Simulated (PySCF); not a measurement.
Species: RuCp(dmpd), C12H16Ru (singlet state).
Bonds: Ru1–C2, Ru1–C3, Ru1–C4, Ru1–C5, Ru1–C6, Ru1–C12, Ru1–C13, Ru1–C15, Ru1–C16, Ru1–C18, C2–C3, C2–C6, C3–C4, C4–C5, C5–C6, C12–C13, C13–C14, C13–C15, C15–C16, C16–C17, C16–C18. Hydrogens: H7 on C2; H8 on C3; H9 on C4; H10 on C5; H11 on C6; H19, H28 on C12; H20, H21, H22 on C14; H23 on C15; H24, H25, H26 on C17; H27, H29 on C18.

Definitions: NICS(0) = −σiso at the ring centroid; NICS(1) = −σiso and NICS(1)zz = −σzz at ±1 Å along the ring normal z. Level: GIAO PBE0/pcSseg-1 (def2-TZVP on Ru) (PySCF, non-relativistic apart from core potentials, gas phase) on the PBE0-D3(BJ)/def2-SVP geometry, one conformer. Atoms past krypton carry core potentials. Spin–orbit coupling is left out although an atom past zinc is present.

Ring bond lengths (Å), with Mayer bond orders in brackets: C2–C3 1.433 (1.13), C3–C4 1.435 (1.12), C4–C5 1.425 (1.17), C5–C6 1.424 (1.19), C6–C2 1.424 (1.17).

Give the NICS values of each ring in ppm.

```tsv
ring	type	NICS(0)	NICS(1), two faces	NICS(1)zz, two faces	rms pucker (Å)	centre to ring atoms, mean (Å)
C2–C3–C4–C5–C6	5-membered carbocycle	-27.9	-13.1 / -82.2	-33.8 / -82.3	0.00	1.21
```

What can be read from them?

- C2–C3–C4–C5–C6: mean NICS(1)zz -58.0 ppm, shielded. C2, C3, C4, C5, C6 have four or more neighbours; no verdict on aromaticity is drawn. Ru1, outside the ring, lies only 0.84 Å from a NICS(1) probe, which then mostly feels that atom. The two faces differ by 48.5 ppm, so no symmetry operation interchanges them. NICS(0) lies 20 ppm above the mean NICS(1).

What is the mean of the two in-plane components of NICS at the first NICS(1) probe listed for ring C2–C3–C4–C5–C6, 1 Å off the ring?

The isotropic value is a third of the trace: (3 × -13.1 − (-33.8))/2 = -2.8 ppm.

Give the inner angles of the rings.

- C2–C3–C4–C5–C6: C2 108.6°, C3 106.9°, C4 108.5°, C5 108.0°, C6 108.0°; sum 540.0° against 540° for a flat convex ring.

How do the values depend on the level or the medium?

| level | NICS(0), C2–C3–C4–C5–C6 | mean NICS(1)zz, C2–C3–C4–C5–C6 |
| --- | --- | --- |
| PBE0/pcSseg-1 (def2-TZVP on Ru), gas | -27.9 | -58.0 |
| wB97X-D/pcSseg-1 (def2-TZVP on Ru), gas | -28.5 | -58.3 |

The geometry is the same throughout.

Wall times with 29 atoms in the input: PBE0/pcSseg-1 Ru:def2-TZVP NMR shielding, 90 s; wB97X-D/pcSseg-1 Ru:def2-TZVP NMR shielding, 93 s. They ran on 2 threads of Intel Xeon Platinum 8581C. This isn't a like-for-like benchmark. The hosts were shared, so the times are rough.
